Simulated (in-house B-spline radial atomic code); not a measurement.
Orbital energies and mean radii along the 86-electron series, configuration 1s2 2s2 2p6 3s2 3p6 3d10 4s2 4p6 4d10 4f14 5s2 5p6 5d10 5f5/2(6) 6s2. The effective charge is n√(-2ε), a non-relativistic measure. Computed with a radial B-spline atomic code at the basis-set limit: Dirac-Hartree-Fock, jj configuration that fills j = l - 1/2 first, finite nuclei.

For ions that NIST doesn't list, the configuration is carried over from the isoelectronic series.

```csv
ion,Z,energy of 5d3/2 (Eh),mean radius of 5d3/2 (bohr),energy of 6s1/2 (Eh),mean radius of 6s1/2 (bohr),energy of 5p1/2 (Eh),mean radius of 5p1/2 (bohr),energy of 5d5/2 (Eh),mean radius of 5d5/2 (bohr),effective charge of 5d3/2
Md15+,101,-16.86,0.69055,-11.682,1.0757,-25.558,0.573,-15.851,0.71219,29.034
No16+,102,-18.253,0.67472,-12.749,1.0452,-27.377,0.56073,-17.185,0.69626,30.21
Lr17+,103,?,?,?,?,?,?,?,?,?
Rf18+,104,-21.182,0.64522,-15.008,0.98903,-31.214,0.53735,-19.989,0.66655,32.544
Db19+,105,-22.715,0.63145,-16.2,0.9631,-33.234,0.52621,-21.457,0.65268,33.701
Sg20+,106,-24.295,0.61828,-17.434,0.93844,-35.321,0.51541,-22.968,0.6394,34.853
Bh21+,107,-25.92,0.60567,-18.711,0.91494,-37.478,0.50493,-24.523,0.62668,36
Hs22+,108,-27.592,0.59358,-20.031,0.89252,-39.705,0.49476,-26.122,0.61448,37.143
Mt23+,109,-29.308,0.58197,-21.394,0.87111,-42.003,0.48488,-27.763,0.60278,38.281
Ds24+,110,?,?,?,?,?,?,?,?,?
Rg25+,111,?,?,?,?,?,?,?,?,?
Cn26+,112,-34.73,0.54978,-25.75,0.81206,-49.343,0.45684,-32.942,0.57031,41.672
```

Q: Fill in the row of Lr17+.

A: energy of 5d3/2 (Eh): -19.694; mean radius of 5d3/2 (bohr): 0.65962; energy of 6s1/2 (Eh): -13.858; mean radius of 6s1/2 (bohr): 1.0164; energy of 5p1/2 (Eh): -29.262; mean radius of 5p1/2 (bohr): 0.54885; energy of 5d5/2 (Eh): -18.565; mean radius of 5d5/2 (bohr): 0.68106; effective charge of 5d3/2: 31.38.

Q: Fill in the row of Ds24+.

A: energy of 5d3/2 (Eh): -31.07; mean radius of 5d3/2 (bohr): 0.57082; energy of 6s1/2 (Eh): -22.801; mean radius of 6s1/2 (bohr): 0.8506; energy of 5p1/2 (Eh): -44.375; mean radius of 5p1/2 (bohr): 0.47528; energy of 5d5/2 (Eh): -29.447; mean radius of 5d5/2 (bohr): 0.59153; effective charge of 5d3/2: 39.415.

Q: Fill in the row of Rg25+.

A: energy of 5d3/2 (Eh): -32.878; mean radius of 5d3/2 (bohr): 0.5601; energy of 6s1/2 (Eh): -24.253; mean radius of 6s1/2 (bohr): 0.83093; energy of 5p1/2 (Eh): -46.821; mean radius of 5p1/2 (bohr): 0.46593; energy of 5d5/2 (Eh): -31.173; mean radius of 5d5/2 (bohr): 0.58072; effective charge of 5d3/2: 40.545.

Q: How does the screening of 5d3/2 change?

A: Z less the effective charge goes from 71.97 at Z = 101 to 70.33 at Z = 112.

Run times: 12 timed runs behind this took 0.84 to 2.8 s of wall time each (median 1.3 s), on one thread (processor not recorded).
